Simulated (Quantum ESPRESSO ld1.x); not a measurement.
The numbers below are computed, except where a source is named.
All-electron atom: No III in [Rn] 5f14 (the NIST ground configuration). Level of theory: Dirac Kohn-Sham, LDA (Slater exchange, Perdew-Zunger correlation), spin-unpolarised, spherical densities, point nucleus (ld1.x of Quantum ESPRESSO 7.5).

Radial electron density D(r) = 4 pi r^2 rho(r):

```
   r/bohr * D(r) (the largest magnitude, 202, reaches the edge; | marks zero)
 0.001027 |           *
 0.001381 |               *
 0.001857 |                     *
 0.002496 |                            *
 0.003329 |                                  *
 0.004476 |                                         *
 0.006018 |                                             *
 0.008091 |                                             *
  0.01088 |                                          *
  0.01451 |                                       *
  0.01951 |                                         *
  0.02623 |                                                *
  0.03526 |                                                      *
  0.04741 |                                                 *
  0.06374 |                                            *
  0.08501 |                                                  *
   0.1143 |                                                    *
   0.1537 |                                      *
   0.2066 |                                     *
   0.2778 |                                      *
   0.3734 |                     *
   0.4981 |              *
   0.6697 |             *
   0.9003 |        *
     1.21 |    *
    1.627 | *
    2.188 |*
    2.918 *
    3.924 *
    5.275 *
```

D(r) has 5 maxima, at r = 0.00706, 0.0358, 0.102, 0.246, 0.548 bohr, and minima at 0.0155, 0.0632, 0.177, 0.518 bohr, inside which lie 2.13, 10.73, 30.23, 64.48 electrons.

The run behind this took 0.9 s of wall time on one thread (processor not recorded).
